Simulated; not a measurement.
One start relaxed at several levels (unnamed code in def2-TZVP with def2 ECPs; the program runs unrestricted): CdCl2, multiplicity 3.

```xyz
3

Cd    -0.0459    -0.0153     0.0150
Cl     1.6718     0.4104    -1.5832
Cl    -1.6259    -0.3951     1.5681
```
Charge 0, spin multiplicity 3.

Bonds are judged by distance (1.2 times the sum of covalent radii, 1.32 for bridging hydrogen, 1.5 where pieces are held stiffly; atoms across a flat four-ring of two O, N, S or halogen bridges, and doubly bridged s-block atoms, are not joined).

The multiplicity alone is fixed; the levels may sit in different spatial states.

| level | first stationary point | lowering from it (kcal/mol) | final structure | point group | Cd–Cl bonds (Å) | lowest mode (cm⁻¹) | rough cost (core-s, shared machine) |
|---|---|---|---|---|---|---|---|
| r2SCAN | minimum | 0.0 | same bonds, bent, 64°, with the ligands Cl···Cl only 2.71 Å apart | C2v | 2.558 | 160 | 500 |
| B3LYP (VWN5) | minimum | 0.0 | same bonds, bent, 63°, with the ligands Cl···Cl only 2.74 Å apart | C2v | 2.606 | 139 | 400 |
| PBE0 | minimum | 0.0 | ___ | C2v | ___ | ___ | 500 |

Question: Estimate the withheld PBE0 entries.

Answer: 
- PBE0, final structure: same bonds, bent, 63°, with the ligands Cl···Cl only 2.66 Å apart
- PBE0, Cd–Cl bonds (Å): 2.565
- PBE0, lowest mode (cm⁻¹): 150

At the end point <S²> = 2.01. Spin–orbit coupling is left out, which matters for heavy atoms.
r2SCAN: At this level the state lies 66.8 kcal/mol above the end found at multiplicity 1.
B3LYP (VWN5): At this level the state lies 66.7 kcal/mol above the end found at multiplicity 1.
PBE0: At this level the state lies 70.0 kcal/mol above the end found at multiplicity 1.
